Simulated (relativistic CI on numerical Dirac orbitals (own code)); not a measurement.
## Line list: Electric-dipole lines, Rg⁸⁸⁺

Method of calculation: Dirac-Coulomb-Breit CI, orbitals from a KLI potential per configuration, a model potential for QED, unscaled Slater integrals (own radial code, finite nucleus).

Configurations in the expansion (outside the closed core [Ne]): 3s2 3p6 3d5, 3s2 3p5 3d6, 3s2 3p4 3d7, 3s 3p6 3d6, 3p6 3d7, 3s 3p5 3d7, 3s2 3p6 3d4 4s, 3s2 3p6 3d4 4p, 3s2 3p4 3d6 4s, 3s2 3p5 3d5 4s, 3s2 3p6 3d4 4f, 3s2 3p6 3d3 4s2, 3s2 3p6 3d4 5s, 3p6 3d6 4s, 3p6 3d5 4s2. Levels of other configurations are missing.

| λ vac (Å) | Lower | Upper | A (s⁻¹) | E lower (10³ cm⁻¹) | E upper (10³ cm⁻¹) |
| --- | --- | --- | --- | --- | --- |
| 11.148 | 3s2 3p6 3d5 2G_7/2 [8] | 3s2 3p5 3d6 2F°_5/2 [87] | 6.73e+12 | 4021.0 | 12991.5 |
| 11.173 | 3s2 3p6 3d5 4P_5/2 [2] | 3s2 3p5 3d6 4D°_3/2 [76] | 7.74e+12 | 3675.3 | 12625.8 |
| 11.181 | 3s2 3p6 3d5 2H_11/2 [3] | 3s2 3p5 3d6 2G°_9/2 [81] | 8.27e+12 | 3791.5 | 12735.4 |
| 11.196 | 3s2 3p6 3d5 4G_7/2 [4] | 3s2 3p5 3d6 2D°_5/2 [82] | 9.84e+12 | 3805.4 | 12737.1 |
| 11.212 | 3s2 3p6 3d5 2G_9/2 [6] | 3s2 3p5 3d6 2F°_7/2 [83] | 1.15e+13 | 3897.0 | 12815.7 |
| 11.214 | 3s2 3p6 3d5 4G_11/2 [12] | 3s2 3p5 3d6 2H°_9/2 [121] | 8.48e+12 | 7560.5 | 16477.7 |
| 11.249 | 3s2 3p6 3d5 2I_13/2 [15] | 3s2 3p5 3d6 2H°_11/2 [123] | 1.15e+13 | 7601.5 | 16491.4 |
| 11.262 | 3s2 3p6 3d5 2D_5/2 [1] | 3s2 3p5 3d6 2P°_3/2 [36] | 1.06e+13 | 0.0 | 8879.1 |
| 11.262 | 3s2 3p6 3d5 4G_9/2 [14] | 3s2 3p5 3d6 2F°_7/2 [122] | 8.08e+12 | 7599.5 | 16478.6 |
| 11.281 | 3s2 3p6 3d5 2D_5/2 [1] | 3s2 3p5 3d6 2D°_5/2 [35] | 1.26e+13 | 0.0 | 8864.3 |
| 11.390 | 3s2 3p6 3d5 4P_5/2 [2] | 3s2 3p5 3d6 2F°_5/2 [67] | 4.03e+12 | 3675.3 | 12454.7 |
| 11.402 | 3s2 3p6 3d5 2H_11/2 [3] | 3s2 3p5 3d6 2G°_9/2 [73] | 3.14e+12 | 3791.5 | 12562.0 |
| 11.423 | 3s2 3p5 3d6 2D°_5/2 [35] | 3s2 3p4 3d7 2D_5/2 [155] | 1.93e+13 | 8864.3 | 17618.4 |
| 11.427 | 3s2 3p6 3d5 2H_11/2 [3] | 3s2 3p5 3d6 2H°_11/2 [72] | 9.60e+12 | 3791.5 | 12542.4 |
| 11.450 | 3s2 3p5 3d6 4G°_11/2 [26] | 3s2 3p4 3d7 4G_11/2 [138] | 7.52e+12 | 8097.4 | 16831.0 |
| 11.541 | 3s2 3p6 3d5 2G_9/2 [6] | 3s2 3p5 3d6 2G°_9/2 [73] | 5.41e+12 | 3897.0 | 12562.0 |
| 11.603 | 3s2 3p6 3d5 2G_7/2 [8] | 3s2 3p5 3d6 2G°_7/2 [77] | 5.49e+12 | 4021.0 | 12639.1 |
| 11.651 | 3s2 3p6 3d5 2D_5/2 [1] | 3s2 3p5 3d6 2F°_7/2 [33] | 3.63e+12 | 0.0 | 8583.3 |
| 11.728 | 3s2 3p6 3d5 4G_11/2 [12] | 3s2 3p5 3d6 4G°_11/2 [106] | 5.11e+12 | 7560.5 | 16087.4 |
| 11.739 | 3s2 3p6 3d5 2I_13/2 [15] | 3s2 3p5 3d6 2I°_13/2 [108] | 5.58e+12 | 7601.5 | 16120.4 |

Terms are leading LS components. Brackets give the number of a level in order of energy, since labels repeat. The list gives strong lines, with weight on those to low levels, without lines whose two gauges differ by over a factor of 2.5, among the lowest 200 of 2819 levels, so that lines to higher ones, which can be the strongest, are missing. Levels whose partners in the same complex of configurations lie outside the list can be far off, and so can their lines. Rates are taken at the computed energies, electric ones in the length gauge.

At this charge energies of transitions that change n are usually good to better than 1 %, and those within a shell (Δn = 0) to a few per cent.

LS names give the leading component of a level, which can be under half, so a name can repeat, a term be missing and a line seem to break the LS rules.

Time and hardware: the run behind this took 3 s of wall time on one thread (processor not recorded).
